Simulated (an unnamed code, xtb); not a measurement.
## C2BeSe2: 3 structures ranked

3 gas-phase structures of C2BeSe2, found in a search over its isomers (lower ones may exist). Each was relaxed with GFN2-xTB:

A. a singlet given by its coordinates
B. a singlet given by its coordinates
C. the triplet with the links of `[Se]=C=[C]1[Be][Se]1`

B (Å):

```xyz
5

C    -0.5683   -1.0322    0.9867
C    -0.9983   -0.7045   -0.1197
Be    0.3644    0.6512    0.4378
Se   -0.7573    0.6090   -1.3568
Se    0.6250   -0.4453    2.2298
```

Close contacts (Å): C1–C2 1.23, C1–Se5 1.82, C2–Se4 1.82, Be3–Se4 2.12, Be3–Se5 2.12.

A (Å):

```yaml
atoms:
  - { symbol: C, position_ang: [-1.5977, -0.2882, 0.1319] }
  - { symbol: C, position_ang: [-0.7981, -0.0512, -0.7869] }
  - { symbol: Be, position_ang: [-0.5697, 0.4267, 1.1779] }
  - { symbol: Se, position_ang: [0.7490, 0.6139, -1.4519] }
  - { symbol: Se, position_ang: [1.2945, 1.2939, 0.7468] }
```

Close contacts (Å): C1–C2 1.24, C1–Be3 1.63, C2–Se4 1.81, Be3–Se5 2.10, Se4–Se5 2.37.

Task: Make a reasoned guess at their ranking by r2SCAN-D4/def2-SVP single-point energy.

Result: Calculated order at r2SCAN-D4/def2-SVP: B (0.0), A (7.3), C (25.4) kcal/mol.

Energies above the lowest of each column, in kcal/mol (a dash: not run or not comparable):

| structure | GFN2-xTB | HF/STO-3G | r2SCAN-D4/def2-SVP |
| --- | --- | --- | --- |
| B | 4.6 | 0.0 | 0.0 |
| A | 0.0 | 5.8 | 7.3 |
| C | – | 24.2 | 25.4 |

r2SCAN-D4/def2-SVP puts B lowest; GFN2-xTB picks A. No reliable frequencies are at hand for these structures. GFN2-xTB has no spin polarisation and isn't compared across spin states. Open shells are spin-unrestricted.

Programs: unnamed code, xtb 6.7.1.

Wall-clock times with 5 atoms in the input: unnamed code (14 runs), 2 s to 2.8 min each. They ran on one thread of AMD EPYC (Zen 3). The hosts were shared, so the times are rough. The unnamed code was a development build.
